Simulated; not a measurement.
Results of a calculation; reference values are marked as such.
All-electron atom: the calcium ion Ca3+ in [Ne] 3s2 3p5 (the NIST ground configuration). Level of theory: non-relativistic Kohn-Sham, PBE, spin-unpolarised, spherical densities, point nucleus (a radial shooting solver on a logarithmic mesh with Libxc functionals).

Radial electron density D(r) = 4 pi r^2 rho(r):

```
   r/bohr * D(r) (the largest magnitude, 24.4, reaches the edge; | marks zero)
  0.00719 |     *
 0.009067 |        *
  0.01153 |            *
  0.01454 |                 *
  0.01833 |                       *
   0.0233 |                               *
  0.02939 |                                       *
  0.03706 |                                               *
  0.04712 |                                                   *
  0.05942 |                                                   *
  0.07494 |                                               *
  0.09526 |                                         *
   0.1201 |                                     *
   0.1515 |                                        *
   0.1926 |                                                *
   0.2429 |                                                      *
   0.3063 |                                                   *
   0.3894 |                                    *
   0.4911 |                     *
   0.6193 |             *
   0.7873 |             *
   0.9929 |               *
    1.252 |            *
    1.592 |      *
    2.007 |  *
    2.532 |*
    3.218 *
    4.059 *
```

D(r) has 3 maxima, at r = 0.0531, 0.255, 0.985 bohr, and minima at 0.124, 0.671 bohr, inside which lie 2.16, 10.37 electrons.

Timing: the run behind this took 0.05 s (wall time) on one thread (processor not recorded).
